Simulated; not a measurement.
Results of a calculation; reference values are marked as such.
Neutral tin, 50 electrons, occupied as [Kr] 4d9.75 5s2 5p2 6s0.25 (fractional occupations, a model configuration).

Code: a radial shooting solver on a logarithmic mesh with Libxc functionals. Model: Dirac Kohn-Sham, BP86, spin-unpolarised, spherical densities, point nucleus; open shells fill j = l - 1/2 first.

Energy parts (hartree):
part                        energy
total                  -6179.91187
kinetic                 6507.56381
electron-nucleus      -14996.26163
Hartree                 2475.02331
exchange-correlation    -166.23736

Orbitals (lengths in bohr, moments of r in powers of bohr; r(90%) holds 90 % of the orbital's charge):
orbital,occ.,eigenvalue (hartree),r(90%),<r>,small-component weight
1s1/2,2,-1065.848,0.0522,0.02905,3.37e-02
2s1/2,2,-160.9406,0.194,0.1251,7.14e-03
2p1/2,2,-150.3388,0.173,0.1058,7.16e-03
2p3/2,4,-141.8593,0.181,0.1112,6.84e-03
3s1/2,2,-31.13928,0.499,0.3391,2.06e-03
3p1/2,2,-26.83322,0.497,0.3299,2.01e-03
3p3/2,4,-25.28497,0.512,0.3411,1.92e-03
3d3/2,4,-17.67512,0.493,0.3125,1.80e-03
3d5/2,6,-17.35557,0.498,0.3161,1.78e-03
4s1/2,2,-5.00910,1.18,0.8175,5.58e-04
4p1/2,2,-3.57581,1.27,0.8641,4.98e-04
4p3/2,4,-3.29607,1.31,0.8937,4.70e-04
4d3/2,4,-1.05279,1.68,1.084,3.26e-04
4d5/2,5.75,-1.01400,1.71,1.098,3.18e-04
5s1/2,2,-0.43579,3.48,2.351,7.49e-05
5p1/2,2,-0.18477,4.62,3.017,4.44e-05
5p3/2,0,-0.16656,4.84,3.161,4.03e-05
6s1/2,0.25,-0.03584,12.5,8.382,5.73e-06
6p1/2,0,-0.01256,17.7,11.96,2.69e-06

The highest occupied level is 6s1/2 at -0.975 eV. The configuration is held as typed, so some empty levels lie below it. The density falls to 0.001 e/bohr^3 at r = 4.64 bohr. Summed over all electrons, <r^2> = 76.98 bohr^2, which gives a Langevin (diamagnetic) susceptibility term of -61 x 10^-6 cm^3/mol.

Timing: the calculation behind this needed 0.22 s on one thread of Arm Neoverse N1. The host was shared with other jobs, which can slow a run.
